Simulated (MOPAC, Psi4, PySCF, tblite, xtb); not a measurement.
Dimer CrO3 ··· C2H4 (SMILES [O]=[Cr](=[O])=[O] and C=C), singlet at R = 2.40 Å between the centres of mass, closest contact 2.15 Å (lowest of the rigid-body minima from ten starts at GFN2-xTB). Geometry in Å and degrees:

```
C
C 1 1.3246
H 1 1.0833 2 121.73
H 2 1.0833 1 121.73 3 -180.00
H 1 1.0833 3 116.54 2 -179.99
H 2 1.0833 4 116.54 1 179.99
O 2 2.1496 4 76.96 6 76.65
Cr 7 1.5762 2 78.74 4 128.65
O 8 1.5763 7 115.40 2 -116.35
O 8 1.5764 7 115.45 2 104.79
```

- GFN2-xTB (tblite)
- PBE0/def2-TZVP, counterpoise-corrected (Psi4)
- PBE0-D3(BJ)/def2-TZVP, counterpoise-corrected (Psi4)
- PBE/def2-TZVP, counterpoise-corrected (Psi4)
- PBE-D3(BJ)/def2-TZVP, counterpoise-corrected (Psi4)
- wB97X-D/def2-TZVP, counterpoise-corrected (Psi4)
- PM6, restricted, heats of formation (MOPAC)
- GFN1-xTB (xtb)
- RKS-B3LYP/6-31G* = restricted B3LYP/6-31G*, spherical d, no counterpoise correction (PySCF 2.14.0)
- RKS-LDA (SVWN5)/6-31G* = PySCF with restricted LDA (SVWN5)/6-31G*, spherical d, no counterpoise correction
- RMP2/3-21G = restricted MP2 (frozen core)/3-21G, no counterpoise correction run with PySCF
- RKS-B3LYP/3-21G = restricted B3LYP/3-21G, no counterpoise correction run with PySCF 2.14.0

What interaction energy does each level give?


| method | E_int / kcal/mol |
|---|---|
| GFN2-xTB | -54.90 |
| GFN1-xTB | -46.92 |
| RKS-LDA (SVWN5)/6-31G* | -46.47 |
| RMP2/3-21G | -43.10 |
| RKS-B3LYP/3-21G | -39.08 |
| PBE0-D3(BJ)/def2-TZVP | -31.77 |
| RKS-B3LYP/6-31G* | -29.62 |
| PBE0/def2-TZVP | -29.27 |
| PBE-D3(BJ)/def2-TZVP | -29.20 |
| wB97X-D/def2-TZVP | -28.13 |
| PBE/def2-TZVP | -26.46 |
| PM6 | -14.46 |
